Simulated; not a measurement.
**The dipole moment down a group: C to Sn**

One atom is swapped for its congeners: C3H5N (propanenitrile) `CCC#N`; SiH2(CH3)(CN); GeH2(CH3)(CN); SnH2(CH3)(CN). All are singlets with charge 0.

Shapes, held fixed at every level: PBE0-D4/def2-TZVP. Programs: an electronic-structure code. Values in D.

Task: How should the dipole moment change along the series?

Result: At wB97M-V/def2-TZVPP the dipole moment isn't monotonic: it is largest for Sn and smallest for Si (4.73 and 3.98 D). Every level shows the same order. Measured values: NIST CCCBDB. For atoms past krypton def2 sets carry core potentials with scalar relativity. Relativity is left out for Ge unless named.

```
               level  C3H5N  SiH2(CH3)(CN)  GeH2(CH3)(CN)  SnH2(CH3)(CN)
   PBE-D4/def2-TZVPP   4.03           3.93           4.23           4.60
r2SCAN-D4/def2-TZVPP   4.15           3.99           4.31           4.69
 B3LYP-D4/def2-TZVPP   4.10           3.99           4.33           4.73
  wB97M-V/def2-TZVPP   4.10           3.98           4.32           4.73
            measured   4.02              –              –              –
```

Timing: 16 timed runs behind this (inputs of 9 atoms) took 1.4 to 18 s of wall time each (median 4.3 s), on 2 to 4 threads of AMD EPYC 7R13 or Arm Neoverse V1 (where recorded). Some hosts were shared with other jobs. The program was a development build.
